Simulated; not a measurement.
Neutral astatine inside a hard spherical wall (all orbitals vanish at R), configuration held at [Hg] 6p5 and not refilled when levels cross. Method: scalar-relativistic Kohn-Sham, r2SCAN, spin-polarised, spherical densities, finite nucleus; open shells are filled with parallel spins first (spin-orbit coupling, left out, can overturn this in heavy ions); meta-GGA in the generalised Kohn-Sham scheme; Fermi nuclear charge, rms radius 5.5391 fm; computed with a radial shooting solver on a logarithmic mesh with Libxc functionals. Eigenvalues in eV for spin up, with the zero of energy where the potential of the charges vanishes at infinity; a dash marks a level that is unbound or too diffuse for the functional's potential to be trusted. A positive occupied level is held by the wall or, in an anion where self-interaction has pushed it up, behind a barrier. The pressure on the wall is -dE/dV.

R (bohr)  E (hartree)  kinetic (hartree)    e(5p)    e(5d)    e(6s)   e(6p)  e(7s, empty)  e(6d, empty)  pressure (GPa)
free      -22862.6686          26102.711  -119.58  -40.648  -20.292  -7.287             -             -               0
20        -22862.6686          26102.711  -119.58  -40.648  -20.292  -7.287             -             -        < 0.0001
12        -22862.6686          26102.711  -119.58  -40.647  -20.291  -7.286         0.118         2.017        0.000130
10        -22862.6685          26102.713  -119.57  -40.639  -20.284  -7.280         0.458         2.501         0.00333
8         -22862.6669          26102.729  -119.48  -40.548  -20.206  -7.207         1.434         3.360          0.0916
4         -22862.0802          26105.867  -112.24  -33.623  -14.526  -0.198        28.279        18.471             135
3.5       -22861.3598          26109.131  -107.55  -29.258  -10.337   5.549        46.685        28.441             415

Timing: 7 timed runs behind this took 0.2 to 0.21 s of wall time each (median 0.2 s), on one thread (processor not recorded).
